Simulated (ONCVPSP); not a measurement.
**Building the ONCV potential for Pu (Z = 94) (PBE, scalar-relativistic).**

plutonium, optimised norm-conserving Vanderbilt (ONCV), made with ONCVPSP 4.0.1 (PBE, scalar-relativistic). Core [Xe] 4f14 5d10, reference 5f6 6s2 6p6 6d1 7s1. Waves: 6s+7s: rc 2.65 bohr, ncon 3, nbas 6, qcut 4.7 1/bohr, 2 projectors; 6p: rc 2.35 bohr, ncon 4, nbas 8, qcut 5.7 1/bohr, 2 projectors, debl 1.9 Ha; 6d: rc 4.00 bohr, ncon 3, nbas 7, qcut 3.3 1/bohr, 2 projectors, debl 2.4 Ha; 5f: rc 1.15 bohr, ncon 4, nbas 9, qcut 11.2 1/bohr, local. Local part: the f channel. Core correction: Teter function, fcfact 3.6, rcfact 1.65.

Poles of the logarithmic derivatives, all-electron (AE) and pseudo (PS). s: poles at -1.7, 2.0 (AE) and -1.7, 1.8, 3.8 (PS) Ha. p: poles at -0.3, 4.7 (AE) and -0.3, 4.6 (PS) Ha. d: poles at 0.1, 1.5, 3.8 (AE) and 0.1, 1.6, 3.9 (PS) Ha. f: poles at 3.6 (AE) and 3.8 (PS) Ha. Test radii: s 2.70, p 2.38, d 4.05, f 1.17 bohr.

* Cutoffs needed: 58 Ha and 123 Ha (the cutoffs (Ha) at which the residual kinetic energy of the hardest occupied pseudo-wave falls to 1 and 0.1 mHa per electron)
* Ghost test: ghosts flagged at negative energy: s at -251.9 eV, p at -68.9 eV, d at -58.4 eV; no localised positive-energy state flagged; a true bound ghost makes a file unfit for plane-wave use
* Configuration tests: 2 of 4 tests not solved or not reliable
* rms error of d²Exc/dni dnj: 4.43 mHa without and 2.00 mHa with the model core

Run time: the ONCVPSP run behind this took 4.6 s of wall time on one thread (processor not recorded).
